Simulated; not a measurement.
Molecule: methoxy(dimethyl)borane, C3H9BO, net charge 0, singlet state. 
Geometry from a B3LYP-D3(BJ)/def2-TZVP optimisation:
```
B
O 1 1.3630
C 2 1.4212 1 122.88
H 3 1.0888 2 107.58 1 179.50
H 3 1.0924 4 108.98 2 120.76
H 3 1.0924 4 108.97 5 118.54
C 1 1.5715 2 116.45 3 179.98
H 7 1.0905 1 113.30 2 -0.15
H 7 1.0955 8 108.51 1 123.00
H 7 1.0955 8 108.49 9 114.06
C 1 1.5795 2 121.17 3 -0.03
H 11 1.0902 1 112.80 2 -179.82
H 11 1.0955 12 107.70 1 -123.24
H 11 1.0956 12 107.68 13 -113.62
```
Charge 0, spin multiplicity 1.

Wanted: atomisation energy (electronic, to ground-state atoms), in kcal/mol. Cores are frozen in the correlated levels unless marked. Open shells are spin-unrestricted. Spin-orbit coupling is left out. No relativistic terms. The coupled-cluster limit lacks core correlation, which all-electron functionals hold. CBS(X,Y): correlation extrapolated as X^-3; Hartree-Fock from the larger set.

| level | program | atomisation energy (kcal/mol) | minus last row |
|---|---|---|---|
| BLYP-D4/def2-TZVPD | unnamed code + dftd4 | 1325.1 | -2.0 |
| revPBE/def2-TZVPD | unnamed code | 1303.3 | -23.8 |
| PBE0/def2-SVP | unnamed code | 1342.9 | 15.8 |
| wB97M-V/def2-TZVPD | unnamed code | 1332.4 | 5.3 |
| wB97X/def2-TZVPD | unnamed code | 1327.5 | 0.4 |
| B2PLYP/def2-TZVPD | unnamed code | 1314.6 | -12.5 |
| SCS-MP2/6-31G | unnamed code | 1156.7 | -170.4 |
| CCSD/cc-pVQZ | unnamed code | 1300.0 | -27.1 |
| CCSD(T)/aug-cc-pVDZ | unnamed code | 1246.8 | -80.3 |
| CCSD(T)/CBS(cc-pVTZ,cc-pVQZ) | unnamed code | 1327.1 | 0.0 |
